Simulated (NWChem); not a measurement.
```
               SMILES   formula  geometry optimised at
-  ------------------  --------  ---------------------
A              [SbH3]      SbH3          PBE0/def2-SVP
B              [AlH3]      AlH3          PBE0/def2-SVP
C  [OH][Sc]([OH])[Cl]  ScH2O2Cl          PBE0/def2-SVP
D                   B       BH3          PBE0/def2-SVP
```

Rank by lowest singlet excitation energy, lowest first, as NWChem gives it at PBE/def2-SVPD, TDA; def2 core potentials past Kr. Flexible species stand in one conformer each, which need not be the lowest.

C (4.04 eV), B (4.87 eV), D (5.58 eV), A (6.13 eV)
